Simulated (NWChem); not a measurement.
|  | SMILES | formula | geometry optimised at |
|---|---|---|---|
| A | C/N=C/B(F)F | C2H4BF2N | B3LYP/6-31G* (spherical d) |
| B | COBN=C=O | C2H4BNO2 | PBE0/def2-SVP |
| C | C=C(F)B(N)F | C2H4BF2N | B3LYP/6-31G* (spherical d) |
| D | N1=COB(C1)O | C2H4BNO2 | PBE0/def2-SVP |

Q: Rank by dipole moment, lowest first, as NWChem gives it at B3LYP/def2-SVP. Flexible species stand in one conformer each, which need not be the lowest.

A: D (2.05 D), A (2.54 D), B (3.19 D), C (3.68 D)
